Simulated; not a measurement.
Values are calculated unless marked as measured or tabulated.
All-electron atom: Ac3+ in [Rn]. Code: a radial shooting solver on a logarithmic mesh with Libxc functionals. Model: Dirac Kohn-Sham, BLYP, spin-unpolarised, spherical densities, finite nucleus; Fermi nuclear charge, rms radius 5.6697 fm.

Radial electron density D(r) = 4 pi r^2 rho(r):

| r (bohr) | D(r) (e/bohr) |
|---|---|
| 0.002227 | 52.49 |
| 0.002613 | 62.51 |
| 0.003042 | 72.99 |
| 0.003542 | 84.17 |
| 0.004123 | 95.67 |
| 0.0048 | 107.0 |
| 0.005588 | 117.4 |
| 0.006557 | 126.5 |
| 0.007634 | 132.6 |
| 0.008887 | 135.5 |
| 0.01035 | 135.0 |
| 0.01204 | 131.6 |
| 0.01402 | 126.4 |
| 0.01632 | 121.5 |
| 0.01915 | 119.3 |
| 0.0223 | 122.6 |
| 0.02596 | 131.9 |
| 0.03022 | 145.7 |
| 0.03518 | 160.2 |
| 0.04096 | 169.6 |
| 0.04806 | 169.2 |
| 0.05596 | 159.1 |
| 0.06514 | 145.4 |
| 0.07583 | 137.3 |
| 0.08828 | 141.3 |
| 0.1028 | 154.5 |
| 0.1206 | 164.4 |
| 0.1404 | 156.9 |
| 0.1635 | 133.0 |
| 0.1903 | 107.9 |
| 0.2215 | 98.68 |
| 0.2579 | 106.9 |
| 0.3026 | 116.2 |
| 0.3523 | 108.4 |
| 0.4102 | 84.46 |
| 0.4775 | 58.63 |
| 0.5559 | 42.74 |
| 0.6471 | 36.66 |
| 0.7534 | 33.06 |
| 0.8841 | 26.75 |
| 1.029 | 19.39 |
| 1.198 | 13.57 |
| 1.395 | 10.12 |
| 1.624 | 7.974 |
| 1.89 | 5.977 |
| 2.218 | 3.781 |
| 2.583 | 2.009 |
| 3.007 | 0.8564 |
| 3.5 | 0.2857 |
| 4.075 | 0.07187 |
| 4.744 | 0.01287 |
| 5.567 | 0.001385 |
| 6.48 | 0.0001062 |

D(r) has 4 maxima, at r = 0.00940, 0.0440, 0.123, 0.308 bohr, and minima at 0.0190, 0.0783, 0.220 bohr, inside which lie 2.06, 10.98, 30.13 electrons.

The calculation behind this took 0.26 s on one thread (processor not recorded).
